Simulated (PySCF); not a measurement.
# Relativistic terms along the 4-electron series

Hartree-Fock calculated with PySCF 2.14 for the closed shells 1s1/2, 2s1/2, each ion in its own even-tempered s, p basis with a Gaussian nucleus. DC is four-component Dirac-Coulomb; Gaunt and Breit enter at first order (for levels, after relaxing the spinors in their mean field); X2C-1e keeps the bare 1/r₁₂; QED is absent.

```json
{"ion": "Al⁹⁺", "E(DC) (hartree)": "-192.074", "DC − non-relativistic (hartree)": "-0.4329", "X2C-1e − DC (hartree)": "0.01574", "Gaunt (hartree)": "0.03214", "Breit (hartree)": "0.03163"}
{"ion": "Cr²⁰⁺", "E(DC) (hartree)": "-688.528", "DC − non-relativistic (hartree)": "-5.433", "X2C-1e − DC (hartree)": "0.1047", "Gaunt (hartree)": "0.2158", "Breit (hartree)": "0.2119"}
{"ion": "Br³¹⁺", "E(DC) (hartree)": "-1502.689", "DC − non-relativistic (hartree)": "-25.65", "X2C-1e − DC (hartree)": "0.3337", "Gaunt (hartree)": "0.6920", "Breit (hartree)": "0.6787"}
{"ion": "Ag⁴³⁺", "E(DC) (hartree)": "-2775.114", "DC − non-relativistic (hartree)": "-86.99", "X2C-1e − DC (hartree)": "0.8342", "Gaunt (hartree)": "1.728", "Breit (hartree)": "1.693"}
{"ion": "Ce⁵⁴⁺", "E(DC) (hartree)": "-4324.879", "DC − non-relativistic (hartree)": "-210.4", "X2C-1e − DC (hartree)": "1.634", "Gaunt (hartree)": "3.346", "Breit (hartree)": "3.276"}
{"ion": "Tm⁶⁵⁺", "E(DC) (hartree)": "-6285.885", "DC − non-relativistic (hartree)": "-442.7", "X2C-1e − DC (hartree)": "2.918", "Gaunt (hartree)": "5.832", "Breit (hartree)": "5.707"}
{"ion": "Hg⁷⁶⁺", "E(DC) (hartree)": "-8722.611", "DC − non-relativistic (hartree)": "-848.3", "X2C-1e − DC (hartree)": "4.941", "Gaunt (hartree)": "9.479", "Breit (hartree)": "9.267"}
{"ion": "Cm⁹²⁺", "E(DC) (hartree)": "-13330.216", "DC − non-relativistic (hartree)": "-1962", "X2C-1e − DC (hartree)": "10.22", "Gaunt (hartree)": "17.74", "Breit (hartree)": "17.31"}
{"ion": "Bh¹⁰³⁺", "E(DC) (hartree)": "-17479.220", "DC − non-relativistic (hartree)": "-3338", "X2C-1e − DC (hartree)": "16.96", "Gaunt (hartree)": "26.43", "Breit (hartree)": "25.77"}
```

**Question.** With what power of Z does each term grow between Z = 24 and Z = 107?

**Answer.** DC − non-relativistic: 4.30; X2C-1e − DC: 3.40; Gaunt: 3.22; Breit: 3.21. One-electron relativistic terms scale as Z⁴α² at low Z and faster as Zα grows; two-electron ones (picture change, Gaunt, Breit) as Z³α².

Timing: 9 timed runs behind this needed 29 to 68 s of wall time each (median 42 s), on one thread of various Arm Neoverse and Intel Xeon processors. The hosts were shared with other jobs.
